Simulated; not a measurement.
All-electron atom: Lr III in [Rn] 5f12 6d1 7s2 (not the ground configuration).

Calculated with a radial shooting solver on a logarithmic mesh with Libxc functionals: scalar-relativistic Kohn-Sham, PBE, spin-polarised, spherical densities, point nucleus; open shells are filled with parallel spins first (spin-orbit coupling, left out, can overturn this in heavy ions).

Energy parts (eV):
part                       energy
total                 -1021716.68
kinetic                1280315.79
electron-nucleus      -2656438.19
Hartree                 370226.69
exchange-correlation    -15820.98

Orbitals (lengths in bohr, moments of r in powers of bohr):
orbital,occ.,eigenvalue (eV),<r^2>
1s down,1,-154382.3,0.0001855
1s up,1,-154382.3,0.0001855
2s up,1,-30231.93,0.002731
2s down,1,-30231.90,0.002731
2p up,3,-23858.65,0.002641
2p down,3,-23858.62,0.002641
3s up,1,-7920.173,0.01760
3s down,1,-7919.813,0.01760
3p up,3,-6197.720,0.02000
3p down,3,-6197.328,0.02000
3d up,5,-4979.509,0.01686
3d down,5,-4979.187,0.01686
4s up,1,-2168.634,0.07942
4s down,1,-2168.390,0.07942
4p up,3,-1609.953,0.09657
4p down,3,-1609.755,0.09657
4d up,5,-1145.621,0.1042
4d down,5,-1145.394,0.1042
4f up,7,-685.3769,0.09720
4f down,7,-685.0216,0.09718
5s up,1,-532.4117,0.3188
5s down,1,-531.3583,0.3184
5p up,3,-351.7902,0.4168
5p down,3,-350.4865,0.4163
5d up,5,-189.9706,0.5533
5d down,5,-188.5264,0.5529
6s up,1,-98.9504,1.463
6s down,1,-97.6154,1.465
6p up,3,-54.9302,2.307
6p down,3,-53.7296,2.316
5f up,7,-41.5378,1.039
5f down,5,-40.0714,1.043
7s up,1,-21.2924,8.545
7s down,1,-20.6049,8.764
6d up,1,-20.2693,5.234
6d down,0,-19.3352,5.389

The highest occupied level is 6d up at -20.269 eV. Summed over all electrons, <r^2> = 63.98 bohr^2, which gives a Langevin (diamagnetic) susceptibility term of -50.7 x 10^-6 cm^3/mol. Spin moment in Bohr magnetons: 3.

Run time: the run behind this took 0.48 s (wall time) on one thread (processor not recorded).
